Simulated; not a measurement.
Calculated with an electronic-structure code (gas phase, PBE0-D4/def2-TZVP geometries, no zero-point term in ΔE). CCSD(T)/CBS adds triple-zeta CCSD(T) − MP2 to the extrapolated MP2 energy (def2 sets, frozen cores). This one scheme is used for every species. Functionals use def2-TZVPP. One conformer a species, not always the lowest.

`BC[SiH2]S` + H₂S → `S[SiH2]S` + `BC`  (ligand exchange at the Si–C bond)

```csv
level,ΔE (kJ/mol),difference from CCSD(T)/CBS
LDA (SPW92),-38.5,3.0
BLYP-D4,-42.5,-1.0
r2SCAN-D4,-43.9,-2.4
CAM-B3LYP-D4,-41.7,-0.2
PBE,-44.3,-2.8
BLYP,-45.2,-3.7
MP2/def2-SVP,-37.0,4.5
HF/def2-TZVPP,-48.8,-7.3
CCSD/def2-TZVPP,-38.6,2.9
SCS-MP2/def2-QZVPP,-43.0,-1.5
CCSD(T)/CBS,-41.5,0
```

Largest T1 diagnostic among the species: 0.011.

At CCSD(T), def2-SVP lies +6.5 kJ/mol from the extrapolated value and def2-TZVPP +3.7 kJ/mol. In def2-TZVPP, CCSD(T) changes the Hartree–Fock value by +11.0 kJ/mol (the triples alone add +0.9 kJ/mol) and MP2 changes it by +8.1 kJ/mol. Leaving LDA and LC-ωPBE aside and taking each functional with its dispersion term where it has one, the values, not all of them listed here, spread over 4.7 kJ/mol, from B97M-V to ωB97M-V. LDA lies +5.7 kJ/mol from PBE without D4.

CCSD(T)/CBS has its own doubt, a few kJ/mol and more with outer-core shells, so smaller differences from it don't rank the levels.

Wall-clock times of runs on species here (3 to 11 atoms): CCSD(T)/def2-SVP single point (4 runs), 0.15 to 4.3 s each; PBE0-D4/def2-TZVP vibrational analysis (4 runs), 2.9 s to 3.4 min each. They ran on 2 threads of Arm Neoverse V1 (where recorded). Some hosts were shared, so the times are rough. The program was a development build.
